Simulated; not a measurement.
BaF (SMILES [F][Ba+]), charge +1, singlet, geometry from GFN2-xTB (such geometries of metal compounds can be far from the true shape) (core potentials on Ba).

The input:
Input:
```yaml
crystal:
  periodic: [false, false, false]
  atoms:
    - {symbol: Ba, position_ang: [-0.00000000, -0.00000000, -0.32543584]}
    - {symbol: F, position_ang: [0.00000000, 0.00000000, 2.02493413]}
basis:
  gaussian:
    orbitals: def2-QZVPP.json
hamiltonian:
  xc: b3lyp
total_charge: 1
```
The basis file holds def2-QZVPP in the JSON format of the Basis Set Exchange.

### Question
What does this run give for the total energy, number of basis functions?

### Answer

The total energy is -125.267299 Ha. The number of basis functions is 117.
